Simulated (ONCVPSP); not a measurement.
**LDA (Perdew-Wang 92) ONCV dataset for Np, scalar-relativistic all-electron reference.**

The input file (ONCVPSP 4.0.1):

```
# ATOM AND REFERENCE CONFIGURATION
# atsym  z   nc   nv     iexc    psfile
  Np 93.00   15    3  -001012      upf
#
#   n    l    f
    1    0    2.00
    2    0    2.00
    2    1    6.00
    3    0    2.00
    3    1    6.00
    3    2   10.00
    4    0    2.00
    4    1    6.00
    4    2   10.00
    4    3   14.00
    5    0    2.00
    5    1    6.00
    5    2   10.00
    6    0    2.00
    6    1    6.00
    5    3    4.00
    6    2    1.00
    7    0    2.00
#
# PSEUDOPOTENTIAL AND OPTIMIZATION
# lmax
    3
#
#   l,   rc,      ep,       ncon, nbas, qcut
    0    2.65    0.00    4    8    3.00
    1    2.65    0.12    4    7    2.80
    2    1.05    0.00    4    8    8.90
    3    1.30    0.00    5    9    7.30
#
# LOCAL POTENTIAL
# lloc, lpopt,  rc(5),   dvloc0
    4    5    0.75    2.00
#
# VANDERBILT-KLEINMAN-BYLANDER PROJECTORs
# l, nproj, debl
    0    2    3.90
    1    2    0.60
    2    2    2.70
    3    1    2.20
#
# MODEL CORE CHARGE
# icmod, fcfact, rcfact
    3    2.25    1.30
#
# LOG DERIVATIVE ANALYSIS
# epsh1, epsh2, depsh
   -2.00    5.00    0.02
#
# OUTPUT GRID
# rlmax, drl
    6.00    0.01
#
# TEST CONFIGURATIONS
# ncnf
    4
# nvcnf
#   n    l    f
    3
    5    3    4.00
    6    2    1.00
    7    0    1.00
#
    3
    5    3    4.00
    6    2    1.00
    7    0    0.00
#
    3
    5    3    4.00
    6    2    0.00
    7    0    0.00
#
    3
    5    3    4.00
    6    2    2.00
    7    0    0.00
#
```

Command:

```bash
oncvpsp.x < Np.dat > Np.out
```

Resulting log (shortened: citation, most of the input echo, consistency checks and plot data are left out):

```
ONCVPSP  (Optimized Norm-Conservinng Vanderbilt PSeudopotential)
scalar-relativistic version 4.0.1

#   n    l    f        energy (Ha)
    1    0    2.00    -4.3783879E+03
    2    0    2.00    -8.2211506E+02
    2    1    6.00    -6.8014416E+02
    3    0    2.00    -2.0833147E+02
    3    1    6.00    -1.6905736E+02
    3    2   10.00    -1.3564104E+02
    4    0    2.00    -5.3438457E+01
    4    1    6.00    -4.0621138E+01
    4    2   10.00    -2.7956550E+01
    4    3   14.00    -1.4594092E+01
    5    0    2.00    -1.1984151E+01
    5    1    6.00    -7.9859813E+00
    5    2   10.00    -3.8466788E+00
    6    0    2.00    -1.8443397E+00
    6    1    6.00    -8.8673015E-01
    5    3    4.00    -1.6217490E-01
    6    2    1.00    -8.8766753E-02
    7    0    2.00    -1.6439486E-01

Reference configufation results
  iterations    29
  all-electron total energy (Ha)   -2.87530497D+04

Begin loop to  construct optimized pseudo wave functions
and semi-local pseudopoentials for all angular momenta

   Wellstate for l =  0  n = 10
     eigenvalue =   3.7356
     asymptotic potential =   4.2356
     half-point radius =  4.6396

Calculating optimized projector #   1

 for l=   0

    Fraction of norm inside rc  0.144235
    Optimizing pswf for qcut=   3.01 a_B^-1,  ecut=   4.52 Ha

optimize: ERROR ps0norm > uunorm, code will stop
```

The run stopped because the continuity conditions at rc already need more norm inside rc than the all-electron wave has, so norm conservation cannot be met.

The run took about 0.45 s on one core of a shared server CPU.
